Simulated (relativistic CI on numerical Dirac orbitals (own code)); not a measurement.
# What each ingredient does to the levels of Ac LXXIII

Base calculation: Dirac-Coulomb-Breit CI, orbitals from a KLI potential per configuration, QED by a radiative potential, unscaled Slater integrals.

Configurations in the expansion (outside the closed core [Ne]): 3s²3p⁵, 3s²3p⁴3d, 3s3p⁶, 3s3p⁵3d, 3s3p⁴3d², 3p⁶3d, 3s²3p³3d4p, 3s²3p⁴4s, 3s3p⁴3d4s, 3p⁶4s, 3s²3p⁴4p, 3p⁶4p, 3s²3p³3d², 3s²3p²3d³, 3s3p³3d³, 3s²3p²3d²4s, 3s²3p²3d²4p. Double excitations out of closed p, d and f shells are left out; levels of such configurations are missing from the list, as are those of other unlisted configurations, and high levels can miss mixing partners.

The lowest level and the first level of each name with at least 55 % of one term (blank where a level has no safe partner in the second run):

```
         Level  Base (eV)  Shift (eV)
 3s²3p⁵ ²P°3/2       0.00        0.00
3s²3p⁴3d ⁴F9/2     489.93       +1.68
3s²3p⁴3d ²P1/2     501.34       +1.71
3s²3p⁴3d ²D5/2     527.49       +1.70
 3s²3p⁵ ²P°1/2     861.80       -0.36
   3s3p⁶ ²S1/2    1120.57       +6.13
3s²3p⁴3d ⁴D1/2    1147.86       +2.25
3s²3p⁴3d ²G7/2    1170.01       +1.74
```

At this charge energies of transitions that change n are usually good to better than 1 %, and those within a shell (Δn = 0) to a few per cent.

Q: One thing was changed in a second run, which moved the levels as shown. Which?
A. valence Slater integrals scaled by 0.9
B. configuration mixing switched off
C. Breit term removed
D. QED terms removed

A: D. QED terms removed. QED shifts follow the density of s (and p1/2) electrons at the nucleus, so configurations move by their count of such electrons; where none moves, the smaller shifts of p3/2 electrons and of j = l + 1/2 against j = l − 1/2 set the pattern.

LS names give the leading component of a level, which can be under half, so a name can repeat, a term be missing and a line seem to break the LS rules.

Timing: of two timed runs behind this, the shorter needed 1.8 s of wall time and the longer 2.3 s, on one thread of Arm Neoverse N1. The hosts were shared, so the times are rough.
